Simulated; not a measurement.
Tb4+, 61 electrons, occupied as [Xe] 4f7.

Method: Dirac Kohn-Sham, exchange-only PBE, spin-unpolarised, spherical densities, point nucleus; open shells are shared between the two j in proportion to 2j + 1; computed with a radial shooting solver on a logarithmic mesh with Libxc functionals.

Energy parts (eV):
| part | energy |
|---|---|
| total | -318702.95 |
| kinetic | 348731.85 |
| electron-nucleus | -781622.99 |
| Hartree | 121039.28 |
| exchange | -6851.08 |

Orbitals (lengths in bohr, moments of r in powers of bohr; <r^-3> diverges for s and p1/2):
| orbital | occ. | eigenvalue (eV) | <r^4> | <r> | <r^-3> |
|---|---|---|---|---|---|
| 1s1/2 | 2 | -51858.68 | 1.063e-06 | 0.02150 | - |
| 2s1/2 | 2 | -8635.994 | 0.0001675 | 0.09095 | - |
| 2p1/2 | 2 | -8208.586 | 0.0001034 | 0.07590 | - |
| 2p3/2 | 4 | -7462.010 | 0.0001370 | 0.08285 | 10440 |
| 3s1/2 | 2 | -1957.614 | 0.006468 | 0.2390 | - |
| 3p1/2 | 2 | -1771.963 | 0.005863 | 0.2286 | - |
| 3p3/2 | 4 | -1617.889 | 0.007237 | 0.2418 | 2229 |
| 3d3/2 | 4 | -1298.309 | 0.005200 | 0.2141 | 375.8 |
| 3d5/2 | 6 | -1264.708 | 0.005549 | 0.2182 | 332.7 |
| 4s1/2 | 2 | -429.8496 | 0.1575 | 0.5399 | - |
| 4p1/2 | 2 | -357.0338 | 0.1781 | 0.5508 | - |
| 4p3/2 | 4 | -322.4036 | 0.2192 | 0.5804 | 502.2 |
| 4d3/2 | 4 | -202.4172 | 0.3060 | 0.6123 | 72.41 |
| 4d5/2 | 6 | -196.1067 | 0.3270 | 0.6227 | 63.20 |
| 4f5/2 | 3 | -53.3022 | 1.373 | 0.7777 | 9.701 |
| 4f7/2 | 4 | -52.3875 | 1.442 | 0.7865 | 9.367 |
| 5s1/2 | 2 | -91.6239 | 4.762 | 1.271 | - |
| 5p1/2 | 2 | -70.5986 | 7.247 | 1.398 | - |
| 5p3/2 | 4 | -65.3091 | 9.026 | 1.478 | 76.25 |

The highest occupied level is 4f7/2 at -52.387 eV. Summed over all electrons, <r^2> = 31.75 bohr^2, which gives a Langevin (diamagnetic) susceptibility term of -25.1 x 10^-6 cm^3/mol. The density falls to 0.001 e/bohr^3 at r = 3.09 bohr.

Timing: the run behind this took 0.2 s on one thread (processor not recorded).
